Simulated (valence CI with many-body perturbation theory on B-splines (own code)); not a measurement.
No52+: calculated level list

Calculated by configuration interaction combined with many-body perturbation theory (CI+MBPT): four valence electrons over a frozen Dirac-Fock core [Kr] 4d10, radial functions for each j: 7 s, 7 p, 7 d, 7 f, 4 g, 2 h, with the one-electron correlation potential Σ1 (screened to all orders), the two-electron term Σ2, the three-electron term Σ3, Breit, model QED; selected single and double excitations, second order for the rest, scaled by the run's own slope (own B-spline code, finite nucleus).

The last digits are not significant, and no measured levels were compared; by estimate large intervals hold to a few tenths of a per cent, small ones and those within an open d or f shell to about a per cent. The list stops below the first excitations out of the core.

Levels 1 to 45 of 107, with energies above the lowest level, (4f5/2^4) J=4. "Leading %" is the weight of the configuration and term that name the level; weights of strongly mixed levels are sums over their largest components and can fall short. In the jj column 3d3/2^4 stands for four electrons in 3d with j = 3/2. Lifetimes count E1, E2, E3, M1 and M2 decay at the calculated energies, and are blank where another channel may lead or the interval is too uncertain; long ones can be off by a factor of two.

```tsv
No.	Configuration	Term	J	E (eV)	Leading %	Second component	g	Lifetime	Leading jj
1	4f⁴	³H	4	0.000	39	38 % 4f⁴ ⁵I	0.777		4f5/2^4 (96 %)
2	4f⁴	³F	2	6.431	38	17 % 4f⁴ ³D	0.853	26.2 s	4f5/2^4 (98 %)
3	4f⁴	³P	0	20.308	59	28 % 4f⁴ ⁵D		126 ms	4f5/2^4 (97 %)
4	4f⁴	⁵I	5	21.787	68	26 % 4f⁴ ³H	0.942	5.16 μs	4f5/2^3 4f7/2 (97 %)
5	4f⁴	⁵I	4	25.541	35	19 % 4f⁴ ³G	0.947	6.41 μs	4f5/2^3 4f7/2 (94 %)
6	4f⁴	⁵F	1	27.061	59	35 % 4f⁴ ³D	0.262	11.1 μs	4f5/2^3 4f7/2 (99 %)
7	4f⁴	³K	6	27.537	43	28 % 4f⁴ ⁵I	0.964	497 μs	4f5/2^3 4f7/2 (93 %)
8	4f⁴	³L	7	28.549	37	34 % 4f⁴ ³K	0.980	130 ms	4f5/2^3 4f7/2 (96 %)
9	4f⁴	³G	3	28.843	46	23 % 4f⁴ ⁵F	0.948	15.6 μs	4f5/2^3 4f7/2 (99 %)
10	4f⁴	³M	8	29.213	34	26 % 4f⁴ ¹L	0.993	827 ms	4f5/2^3 4f7/2 (98 %)
11	4f⁴	⁵G	2	29.286	40	16 % 4f⁴ ³D	0.776	11.9 μs	4f5/2^3 4f7/2 (99 %)
12	4f⁴	⁵G	3	30.131	38	32 % 4f⁴ ³F	1.064	5.02 μs	4f5/2^3 4f7/2 (99 %)
13	4f⁴	³P	2	31.642	30	20 % 4f⁴ ⁵S	1.297	31.7 μs	4f5/2^3 4f7/2 (96 %)
14	4f⁴	³I	5	34.125	24	24 % 4f⁴ ³G	1.046	55.2 μs	4f5/2^3 4f7/2 (96 %)
15	4f⁴	³F	4	37.971	28	24 % 4f⁴ ¹G	1.109	81.3 μs	4f5/2^3 4f7/2 (95 %)
16	4f⁴	⁵D	1	40.887	60	40 % 4f⁴ ³P	1.492	7.81 μs	4f5/2^3 4f7/2 (98 %)
17	4f⁴	⁵G	4	43.531	22	19 % 4f⁴ ³G	1.083	38.2 μs	4f5/2^3 4f7/2 (85 %)
18	4f⁴	³H	6	44.133	31	23 % 4f⁴ ¹I	1.047	165 μs	4f5/2^3 4f7/2 (93 %)
19	4f⁴	³G	5	46.965	26	23 % 4f⁴ ³H	1.109	53.6 μs	4f5/2^3 4f7/2 (80 %)
20	4f⁴	⁵I	6	47.242	58	28 % 4f⁴ ³K	1.010	2.77 μs	4f5/2^2 4f7/2^2 (94 %)
21	4f⁴	⁵D	2	47.311	36	15 % 4f⁴ ³F	1.253	38.7 μs	4f5/2^3 4f7/2 (82 %)
22	4f⁴	³F	3	47.322	26	23 % 4f⁴ ⁵D	1.141	77.3 μs	4f5/2^3 4f7/2 (85 %)
23	4f⁴	⁵I	7	50.366	48	34 % 4f⁴ ³L	1.044	5.25 μs	4f5/2^2 4f7/2^2 (93 %)
24	4f⁴	³M	8	51.827	39	31 % 4f⁴ ³K	1.057	5.90 μs	4f5/2^2 4f7/2^2 (95 %)
25	4f⁴	³H	4	52.661	27	20 % 4f⁴ ⁵F	0.995	2.67 μs	4f5/2^2 4f7/2^2 (97 %)
26	4f⁴	³G	5	53.094	18	18 % 4f⁴ ⁵I	1.071	3.62 μs	4f5/2^2 4f7/2^2 (93 %)
27	4f⁴	⁵F	2	53.700	58	32 % 4f⁴ ¹D	0.976	3.33 μs	4f5/2^2 4f7/2^2 (98 %)
28	4f⁴	³G	3	54.117	44	27 % 4f⁴ ⁵F	0.957	3.64 μs	4f5/2^2 4f7/2^2 (98 %)
29	4f⁴	³P	1	55.359	62	26 % 4f⁴ ⁵F	1.007		4f5/2^2 4f7/2^2 (98 %)
30	4f⁴	⁵S	2	55.794	40	22 % 4f⁴ ¹D	1.308	4.11 μs	4f5/2^2 4f7/2^2 (93 %)
31	4f⁴	³M	9	56.034	73	27 % 4f⁴ ³L	1.030	7.84 μs	4f5/2^2 4f7/2^2 (100 %)
32	4f⁴	³L	8	56.579	60	34 % 4f⁴ ¹L	1.008	15.6 μs	4f5/2^2 4f7/2^2 (98 %)
33	4f⁴	³F	4	57.033	43	18 % 4f⁴ ⁵F	1.197	5.75 μs	4f5/2^2 4f7/2^2 (96 %)
34	4f⁴	³P	0	57.832	90	9 % 4f⁴ ⁵D		14.1 μs	4f5/2^2 4f7/2^2 (98 %)
35	4f⁴	³H	5	58.071	39	25 % 4f⁴ ³I	1.035	7.47 μs	4f5/2^2 4f7/2^2 (94 %)
36	4f⁴	³I	6	58.273	48	31 % 4f⁴ ³H	1.029	9.12 μs	4f5/2^2 4f7/2^2 (97 %)
37	4f⁴	³F	2	58.338	39	29 % 4f⁴ ⁵G	0.725	3.52 μs	4f5/2^2 4f7/2^2 (98 %)
38	4f⁴	⁵G	4	59.424	30	19 % 4f⁴ ¹G	1.059	3.66 μs	4f5/2^2 4f7/2^2 (85 %)
39	4f⁴	³D	3	59.613	38	37 % 4f⁴ ³F	1.135	8.18 μs	4f5/2^2 4f7/2^2 (92 %)
40	4f⁴	³I	7	59.641	38	32 % 4f⁴ ¹K	1.036		4f5/2^2 4f7/2^2 (97 %)
41	4f⁴	¹I	6	60.532	33	31 % 4f⁴ ³H	1.059	10.5 μs	4f5/2^2 4f7/2^2 (92 %)
42	4f⁴	¹N	10	61.924	55	45 % 4f⁴ ³M	1.037	1.16 ms	4f5/2^2 4f7/2^2 (97 %)
43	4f⁴	³H	4	63.191	39	28 % 4f⁴ ³F	1.095	6.15 μs	4f5/2^2 4f7/2^2 (98 %)
44	4f⁴	³K	6	64.075	40	31 % 4f⁴ ⁵G	1.072	7.38 μs	4f5/2^2 4f7/2^2 (94 %)
45	4f⁴	³I	5	64.102	27	25 % 4f⁴ ³H	1.040		4f5/2^2 4f7/2^2 (87 %)
```

Where two levels of one J and parity lie close, their mixing, g and order are uncertain.

The ionisation energy to 4f³ ⁴I°9/2 of the next ion comes out as 2931.5 eV (NIST: 2860 ± 150 eV (theoretical)). All 107 levels together are meant to be complete up to 290.945 eV.

Cost: the run behind this took 2.2 min of wall time on one thread of Intel Xeon at 2.3 GHz. The host was shared with other jobs, which can slow a run.
